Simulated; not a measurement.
Question: Species: Bh II. Configuration: [Rn] 5f14 6d5 7s1 (not the ground configuration). Method: Dirac Kohn-Sham, BLYP, spin-unpolarised, spherical densities, finite nucleus; open shells are shared between the two j in proportion to 2j + 1; Fermi nuclear charge, rms radius 5.97 fm (estimated from 0.836 A^(1/3) + 0.57 fm); computed with a radial shooting solver on a logarithmic mesh with Libxc functionals.

Spin-orbit splittings of the eigenvalues, e(l+1/2) - e(l-1/2), with zeta = 2 splitting/(2l+1) and mean radii in bohr:

shell  occ.  splitting (eV)  zeta (eV)  <r> j=l-1/2  <r> j=l+1/2
2p        6            8392       5595      0.03454      0.04705
3p        6            2008       1338       0.1074       0.1297
3d       10           362.4      145.0       0.1108       0.1171
4p        6           561.1      374.1       0.2446       0.2860
4d       10           94.88      37.95       0.2780       0.2894
4f       14           27.35      7.814       0.2696       0.2749
5p        6           154.4      102.9       0.5078       0.5919
5d       10           22.36      8.944       0.6344       0.6613
5f       14           4.085      1.167       0.8219       0.8443
6p        6           27.64      18.43        1.147        1.403
6d        5               ?          ?        2.016        2.176

Estimate the 6d splitting.

Answer: 1.761 eV (zeta = 0.7045 eV).

Time and hardware: the calculation behind this took 0.2 s on one thread (processor not recorded).
